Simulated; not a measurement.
cobalt atom (Co), quartet. Base run: SVWN5/pcseg-1 run with an electronic-structure code.

The input:
Input:
```yaml
crystal:
  periodic: [false, false, false]
  atoms:
    - {symbol: Co, position_ang: [0.00000000, 0.00000000, 0.00000000]}
basis:
  gaussian:
    orbitals: pcseg-1.json
hamiltonian:
  xc: {name: SVWN5}
magnetization: {spin_polarized: true, initial_magnetization: 3}
```
The basis file holds pcseg-1 in the JSON format of the Basis Set Exchange.

Each row names what was changed in the base input (with any setting that the change needs).

```csv
change,ΔE vs base (kcal/mol),<S^2>
base,0.000,3.752
reference = restricted open-shell,0.371,3.750
charge = 1; multiplicity = 3,184.5,2.001
charge = 1; multiplicity = 1,239.9,0.000
charge = 2; multiplicity = 4,607.2,3.751
charge = 0; multiplicity = 6,113.3,8.750
charge = -1; multiplicity = 1,38.49,0.000
charge = 0; multiplicity = 2,11.62,1.755
charge = 0; multiplicity = 8,308.6,15.750
charge = 0; multiplicity = 8; reference = restricted open-shell,308.8,15.750
charge = 0; multiplicity = 6; reference = restricted open-shell,113.4,8.750
charge = 2; multiplicity = 4; reference = restricted open-shell,607.6,3.750
```

All states are at the same geometry, so the differences are vertical. Another spin state of an ion may lie lower. Anions depend strongly on diffuse functions, and one that lies above the neutral species isn't bound at this level. A row whose <S^2> is well above S(S+1) is a mixture of spin states.
